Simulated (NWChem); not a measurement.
Species: C2H9BO; SMILES of its parts CBC.O

```xyz
13

B      0.1366    -0.1141    -0.4924
H     -0.0197    -0.0068    -1.7104
C      1.3484     0.7494     0.1215
H      1.3888     1.8073    -0.2242
H      2.3096     0.2960    -0.2060
H      1.3810     0.7538     1.2360
C     -0.1038    -1.5772     0.1138
H      0.7306    -2.2376    -0.2083
H     -1.0394    -2.0584    -0.2403
H     -0.1005    -1.6089     1.2282
O     -1.3035     0.7676     0.0438
H     -1.1237     1.6992    -0.1973
H     -1.2496     0.7520     1.0222
```
Atoms are numbered in this order, from 1.

All runs: NWChem. Pople sets run with spherical d functions. All runs use the structure optimised with PBE-D3(BJ)/def2-SVP.

Problem. Order these runs by computing time, cheapest first, and give rough ratios: PBE/STO-3G; PBE/6-311++G**; PBE/6-31+G*.

Solution. PBE/STO-3G (1), PBE/6-31+G* (4), PBE/6-311++G** (20). Ratios are rough, from one shared machine; the cheapest took roughly 2.1 core-seconds. What differs between the cheapest and the dearest: highest occupied level (eV) -4.33 → -6.44; orbital gap (eV) 8.68 → 4.88; dipole (D) 4.24 → 3.50.
